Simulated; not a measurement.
Correlation energies from several functionals, in hartree. Species: H 1s1; Eu2+ [Xe] 4f7; Ga2+ [Ar] 3d10 4s1; Po+ [Hg] 6p3. All-electron calculation, non-relativistic Kohn-Sham, exchange-only PBE, spin-polarised, spherical densities, point nucleus. Program: a radial shooting solver on a logarithmic mesh with Libxc functionals. Every spin shell is full or empty, so the densities are truly spherical. Functionals are evaluated on that one density, not self-consistently.

functional           H     Eu2+     Ga2+      Po+
PW92         -0.021905  -6.1102  -2.6608  -8.6958
VWN5         -0.021864  -6.1365  -2.6736  -8.7313
Wigner               0  -3.2191  -1.5306  -4.4272
Chachiyo     -0.021933  -6.0282  -2.6211  -8.6013
PBE         -0.0056346  -3.4877  -1.4016  -5.1278
P86         -0.0023198  -3.9363  -1.5889  -5.7623
OP (B88)             0  -3.1263  -1.3718  -4.4131
revTPSS              0  -3.5233  -1.4238  -5.1663
SCAN                 0  -3.5179  -1.4119  -5.1570
r2SCAN               0  -3.5342  -1.4203  -5.1753
Tao-Mo               0  -3.3928  -1.3379  -5.0134

Timing: 4 timed runs behind this needed 0.05 to 0.28 s of wall time each, on one thread (processor not recorded).
